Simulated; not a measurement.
Pr50+, 9 electrons, occupied as [He] 2s2 2p4.5 3p0.5 (fractional occupations, a model configuration). Calculated with a radial shooting solver on a logarithmic mesh with Libxc functionals: scalar-relativistic Kohn-Sham, PBE, spin-polarised, spherical densities, finite nucleus; open shells are filled with parallel spins first (spin-orbit coupling, left out, can overturn this in heavy ions); Fermi nuclear charge, rms radius 4.8919 fm.

Normalised radial functions P(r) = r R(r), r in bohr:

r,1s up,2s up,2p up
0.0009424,1.0800,0.3853,0.0080
0.001054,1.1871,0.4233,0.0097
0.00117,1.2951,0.4616,0.0116
0.001308,1.4213,0.5062,0.0140
0.001452,1.5481,0.5510,0.0168
0.001624,1.6955,0.6029,0.0203
0.001802,1.8430,0.6547,0.0244
0.002015,2.0136,0.7144,0.0296
0.002236,2.1832,0.7736,0.0354
0.002501,2.3781,0.8412,0.0430
0.002775,2.5703,0.9076,0.0514
0.003104,2.7892,0.9826,0.0624
0.003444,3.0029,1.0552,0.0746
0.003852,3.2435,1.1361,0.0905
0.004274,3.4752,1.2129,0.1081
0.004781,3.7320,1.2966,0.1309
0.005305,3.9748,1.3739,0.1561
0.005934,4.2379,1.4551,0.1886
0.006584,4.4803,1.5267,0.2245
0.007364,4.7347,1.5973,0.2703
0.008171,4.9597,1.6542,0.3207
0.009067,5.1686,1.6997,0.3796
0.01014,5.3687,1.7321,0.4540
0.01125,5.5246,1.7427,0.5347
0.01259,5.6523,1.7284,0.6354
0.01397,5.7262,1.6865,0.7431
0.01562,5.7497,1.6051,0.8757
0.01733,5.7130,1.4911,1.0153
0.01939,5.6048,1.3220,1.1839
0.02151,5.4371,1.1184,1.3575
0.02406,5.1829,0.8462,1.5620
0.0267,4.8805,0.5436,1.7663
0.02986,4.4896,0.1662,1.9986
0.03314,4.0751,-0.2276,2.2212
0.03706,3.5871,-0.6889,2.4616
0.04113,3.1111,-1.1398,2.6776
0.046,2.5932,-1.6317,2.8918
0.05104,2.1260,-2.0745,3.0627
0.05709,1.6565,-2.5112,3.2037
0.06335,1.2665,-2.8556,3.2829
0.07085,0.9077,-3.1351,3.3008
0.07862,0.6366,-3.2903,3.2471
0.08724,0.4253,-3.3319,3.1218
0.09758,0.2593,-3.2447,2.9083
0.1083,0.1539,-3.0468,2.6444
0.1211,0.0814,-2.7264,2.3044
0.1344,0.0417,-2.3561,1.9558
0.1503,0.0185,-1.9156,1.5694
0.1668,0.0079,-1.5033,1.2232
0.1865,0.0028,-1.0916,0.8862
0.207,0.0010,-0.7635,0.6215
0.2315,0.0003,-0.4836,0.3967
0.2569,0.0001,-0.2941,0.2440
0.2873,0.0000,-0.1577,0.1330
0.3188,0.0000,-0.0808,0.0695
0.3566,0.0000,-0.0353,0.0312
0.3957,0.0000,-0.0146,0.0133
0.4426,0.0000,-0.0050,0.0047
0.4911,0.0000,-0.0016,0.0016
0.5493,0.0000,-0.0004,0.0004
0.6095,0.0000,-0.0001,0.0001
0.6817,0.0000,0.0000,0.0000
0.7564,0.0000,0.0000,0.0000

1s up: eigenvalue -45871 eV, 0 radial nodes, <r> = 0.0241 bohr, 90 % of the charge inside 0.0434 bohr. 2s up: eigenvalue -10400.1 eV, 1 radial node at r = 0.0312 bohr, <r> = 0.100 bohr, 90 % of the charge inside 0.154 bohr. 2p up: eigenvalue -9763.1 eV, 0 radial nodes, <r> = 0.0876 bohr, 90 % of the charge inside 0.142 bohr.

The calculation behind this took 0.13 s (wall time) on one thread of Arm Neoverse N1. The host was shared with other jobs, which can slow a run.
